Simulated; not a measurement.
Reactions of CH$_{3}$BF$_{2}$S, SMILES `FBSCF`.

Computed with an electronic-structure code on PBE0-D4/def2-TZVP structures; ΔE is electronic, products minus reactants. CBS: MP2 limit from def2 TZ/QZ plus the TZ coupled-cluster correction, frozen cores. This one scheme is used for every species, atoms too. DFT in def2-TZVPP. B3LYP here is the variant with VWN-RPA as its local correlation; programs differ in this. Open shells (•) are unrestricted, without spin–orbit coupling. Spin–orbit coupling would lower the free atoms: a little for B, C, F, S. For Se outer-core shells are correlated without core-valence functions, so the limit isn't a true one: a few kJ/mol of doubt a bond, and 10 to 20 or more in all where bonds break to atoms. Scalar relativity is left out up to krypton. Each species was taken in one conformer, which may not be the lowest. Close contacts that the SMILES don't draw, and that count in the energies: S···Al 2.56 Å in `[CH3][AlH][O]CS`.

```json
{"reaction": "`FBSCF` + `O[SiH2][SiH3]` → `FBO[SiH2][SiH3]` + `FCS`", "CCSD(T)/CBS(def2) (kJ/mol)": "-76"}
{"reaction": "`FBSCF` + `N=C=O` → `O=C=NCF` + `FBS`", "CCSD(T)/CBS(def2) (kJ/mol)": "?"}
{"reaction": "`FBSCF` + `CSS` → `CSSCF` + `FBS`", "CCSD(T)/CBS(def2) (kJ/mol)": "-19"}
{"reaction": "`FBSCF` + `N[SiH2]OC[SiH3]` → `N[SiH2]OBF` + `FCSC[SiH3]`", "CCSD(T)/CBS(def2) (kJ/mol)": "-141"}
{"reaction": "`FBSCF` + `BCS` → `FBS` + `BCSCF`", "CCSD(T)/CBS(def2) (kJ/mol)": "-18"}
{"reaction": "`FBSCF` + H–F → `FBF` + `FCS`", "CCSD(T)/CBS(def2) (kJ/mol)": "-80"}
{"reaction": "`FBSCF` + `[CH3][AlH][O]CS` → `FBOCS` + `[CH3][AlH][S]CF`", "CCSD(T)/CBS(def2) (kJ/mol)": "?"}
{"reaction": "`FBSCF` + H₂Se → `FB[SeH]` + `FCS`", "CCSD(T)/CBS(def2) (kJ/mol)": "?"}
{"reaction": "`FBSCF` + CH₄ → `CBSCF` + H–F", "CCSD(T)/CBS(def2) (kJ/mol)": "120"}
{"reaction": "`FBSCF` → B• + C• + 2 F• + 3 H• + S•", "CCSD(T)/CBS(def2) (kJ/mol)": "3053"}
```

**Question.** Fill in the missing values. (Best estimate.)

**Answer.** The calculation gave: `FBSCF` + `N=C=O` → `O=C=NCF` + `FBS`: +6.1 kJ/mol; `FBSCF` + `[CH3][AlH][O]CS` → `FBOCS` + `[CH3][AlH][S]CF`: -28.4 kJ/mol; `FBSCF` + H₂Se → `FB[SeH]` + `FCS`: +5.2 kJ/mol.

Largest T1 diagnostic: 0.018, for `N=C=O`.

Wall times of runs on species here (2 to 14 atoms): PBE0-D4/def2-TZVPP single point (23 runs), 0.15 to 7.5 s each on 2 to 4 threads; PBE0-D4/def2-TZVP relaxation (23 runs), 0.76 s to 3.6 min each on 2 to 4 threads; PBE0-D4/def2-TZVP vibrational analysis (15 runs), 1.2 s to 5.4 min each on 2 to 4 threads; CCSD(T)/def2-TZVPP single point (23 runs), 0.25 s to 8.6 min each on 2 to 4 threads, plus one NVIDIA H100 GPU for one of the runs. They ran on various AMD EPYC, Arm Neoverse and Intel Xeon processors (where recorded). Some hosts and some GPUs were shared, and the program was a development build.
